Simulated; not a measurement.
PBE exchange is replaced step by step with exact exchange (0 % is PBE, 25 % PBE0; no dispersion term), basis def2-SVP. System: fac-[Mn(NCS)3(NH3)3]- (C3H9MnN6S3⁻). Charge -1, multiplicity 2. Geometry: PBE-D4/def2-SVP, each spin state at its own.

The relaxed quartet has other bonds than the doublet, so its gap is one between isomers.

Geometry of the doublet:

Cartesian coordinates in Å:
```
Mn -0.2097 0.0256 -0.1186
N -1.0330 1.7539 -0.0901
C -1.2325 2.9167 0.1411
S -1.4881 4.5002 0.4657
N 0.8558 -1.7814 -0.0233
H 1.7561 -1.8822 0.4662
H 1.0024 -2.0582 -1.0073
H 0.2001 -2.4694 0.3808
N -0.2172 -0.3261 -2.0011
C 0.1397 -0.6171 -3.1116
S 0.6416 -1.0156 -4.6171
N 0.0146 0.3624 1.9421
H 0.9070 0.2397 2.4405
H -0.6830 -0.2507 2.3935
H -0.3019 1.3328 2.0992
N -1.6814 -1.0653 0.4386
C -2.3388 -1.8753 1.0360
S -3.2192 -2.9818 1.8598
N 1.5229 1.1240 -0.5681
H 1.6879 0.9594 -1.5740
H 2.4193 0.9909 -0.0796
H 1.2574 2.1174 -0.4728
```

At PBE with 5 % exact exchange/def2-SVP the highest occupied level of the charge -1 doublet lies above zero (up to 0.21 eV). By energy differences its removal costs 2.40 eV (vertical, to the charge 0 triplet, at PBE0-D4/def2-TZVP). At PBE with 5 % exact exchange/def2-SVP the highest occupied level of the charge -1 quartet lies above zero (up to 0.30 eV). It is a level of β spin, whose loss leaves a quintet; that state wasn't run at this geometry and level. The electron is either unbound and held by the finite basis, or the level is raised by self-interaction error. At PBE with 50 % exact exchange/def2-SVP the charge -1 doublet is spin-contaminated (final ⟨S²⟩ up to 0.88, 0.75 for a pure state). In the quartet geometry the species has come apart into loosely held pieces. The name describes the doublet; other states may take another shape.

HOMO and LUMO are taken over both spins.

```tsv
exact exchange (%)	HOMO (eV)	LUMO (eV)	gap (eV)	⟨S²⟩	quartet − doublet (kJ/mol)
10	-0.12	1.77	1.89	0.769	-56.0
15	-0.46	2.09	2.55	0.775	-63.7
35	-1.92	2.86	4.77	0.820	-88.2
50	-3.03	3.33	6.36	0.880	-100.9
```

(1) Fit a straight line to the column «quartet − doublet (kJ/mol)» against the share of exact exchange and predict its value at 5 %.

Answers

(1) With x = exact exchange (%) and y = quartet − doublet (kJ/mol): mean x = 27.5, mean y = -77.2; Σ(x − x̄)(y − ȳ) = -1156, Σ(x − x̄)² = 1025; slope b = -1.128, intercept a = ȳ − b·x̄ = -46.18. The residuals of the fitted rows reach 2.5. At x = 5 the line gives -46.18 + (-1.128 × 5) = -51.8; the run gave -47.5, 4.3 more than the line.

Time and hardware: 10 timed runs behind this (inputs of 22 atoms) took 3.4 to 10 s of wall time each (median 5.9 s), on one NVIDIA H100 GPU, with 2 threads of AMD EPYC 7R13. Launch command: `dft run in.yaml --threads 2 --pin off --events-out ev --progress --plain --max-ram 22528MiB --backend cuda --devices 0, --max-vram 18GiB`. The hosts and some GPUs were shared, so the times are rough. The program was a development build.
